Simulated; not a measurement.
Reaction (redistribution): `C[S][Zn][CH](C)C` + `[OH][In]([SH])[Cl]` → `C[S][Zn][Cl]` + `C[CH](C)[In]([OH])[SH]`

Program: an electronic-structure code. Geometries: PBE0-D4/def2-TZVP. ΔE: electronic, gas phase. CBS: MP2 limit from def2 TZ/QZ plus the TZ coupled-cluster correction, frozen cores. DFT in def2-TZVPP. B3LYP here is the variant with VWN-RPA as its local correlation; programs differ in this. def2 core potentials past Kr. For In outer-core shells are correlated without core-valence functions, which leaves a few kJ/mol of doubt a bond. Scalar relativity is left out up to krypton. Each species was taken in one conformer, which may not be the lowest.

Is it downhill or uphill in electronic energy at CCSD(T)/CBS, and by how much? (Best estimate.)

The calculation gave: Downhill: ΔE = -37.8 kJ/mol.

What do these levels give: PBE0-D4, B3LYP-D4, ωB97X-V, B3LYP, HF/CBS(def2), CCSD/CBS(def2)? (Best estimate.)

Computed: PBE0-D4 -26.4, B3LYP-D4 -25.7, ωB97X-V -27.5, B3LYP -23.8, HF/CBS(def2) -37.9, CCSD/CBS(def2) -39.5 kJ/mol.

Largest T1 diagnostic among the species: 0.015.

In def2-TZVPP, CCSD(T) changes the Hartree–Fock value by +4.7 kJ/mol (the triples alone add +1.7 kJ/mol) and MP2 changes it by +5.1 kJ/mol. From PBE to PBE0 (25 % exact exchange), in def2-TZVPP and without D4, ΔE moves by −4.0 kJ/mol.

Wall-clock times of runs on species here: PBE0-D4/def2-TZVP vibrational analysis (2 runs), 54 s to 2.2 min each. They ran on 2 to 4 threads of Intel Xeon 6975P-C (where recorded), plus one NVIDIA H100 GPU for one of the runs. Some shared hosts and GPUs; development build.
